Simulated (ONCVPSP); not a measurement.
Plane-wave convergence, ONCV potential for beryllium

- Element: Be (Z = 4)
- Generator: ONCVPSP 4.0.1
- Type: optimised norm-conserving Vanderbilt (ONCV)
- Functional: BLYP
- Relativity: scalar-relativistic
- Frozen core: none
- Valence charge: 4
- Reference configuration: 1s2 2s1.75 2p0.25
- Partial waves: 1s+2s: rc 0.70 bohr, ncon 4, nbas 8, qcut 13.1 1/bohr, 2 projectors; 2p: rc 2.85 bohr, ncon 4, nbas 9, qcut 3.2 1/bohr, 3 projectors, debl 3 Ha
- Local potential: polynomial inside 0.65 bohr (lpopt 5, dvloc0 0 Ha)
- Core correction: none

Task: For each optimised wave give the share of its norm inside rc, the residual kinetic energy above qcut (Ha) and the cutoffs (Ha) for errors of 10, 1, 0.1 and 0.01 mHa per electron.

Result:

```csv
wave,norm inside rc,residual KE,10 mHa,1 mHa,0.1 mHa,0.01 mHa
1s,0.869,8.7e-04,67.1,84.8,318.1,387.7
2s,0.020,9.3e-05,43.6,67.2,85.7,153.5
2p,0.494,1.8e-04,2.7,4.1,6.5,30.3
p projector 2,0.168,1.1e-01,11.0,39.4,45.3,63.2
p projector 3,0.173,1.8e+00,10.5,15.8,36.6,51.4
```

The occupied waves need 85 Ha and 318 Ha for 1 and 0.1 mHa. 1 of 4 tests not solved or not reliable.

The ONCVPSP run behind this took 2.6 s (wall time) on one thread (processor not recorded).
